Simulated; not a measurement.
Ionisation ladder of francium, from Fr49+ to Fr52+. Each ion is in the ground configuration listed by NIST, and IE = E(next ion) - E(this ion). Calculated with a radial shooting solver on a logarithmic mesh with Libxc functionals: scalar-relativistic Kohn-Sham, LDA (Slater exchange, Perdew-Wang correlation), spin-polarised, spherical densities, finite nucleus; open shells are filled with parallel spins first (spin-orbit coupling, left out, can overturn this in heavy ions); Fermi nuclear charge, rms radius 5.6951 fm.

| species | configuration | E (hartree) | IE, Delta-SCF (eV) | IE, NIST (eV) | kind | error (eV) |
|---|---|---|---|---|---|---|
| Fr49+ | [Kr] 4d2 | -22521.0200 | 2684.4 | 2706 | theory | -21.6 |
| Fr50+ | [Kr] 4d1 | -22422.3690 | 2753.3 | 2774 | theory | -20.7 |
| Fr51+ | [Kr] | -22321.1870 | 3114.0 | 3049 | theory | +65.0 |
| Fr52+ | [Ar] 3d10 4s2 4p5 | -22206.7499 | 3181.9 | 3115 | theory | +66.9 |

Reference values: NIST Atomic Spectra Database (exp. = measured, semi-emp. = semi-empirical, theory = theoretical value adopted there). The ionisation energy per charge of the ion left behind rises most, in proportion, at Fr51+ ([Kr]), from 53.986 to 59.884 eV. Open shells are spherical and high-spin; term and fine-structure splittings are not resolved. Spin-orbit splitting is averaged out at the scalar-relativistic level.

Time and hardware: 5 timed runs behind this took 0.14 to 2.9 s of wall time each (median 0.14 s), on one thread (processor not recorded).
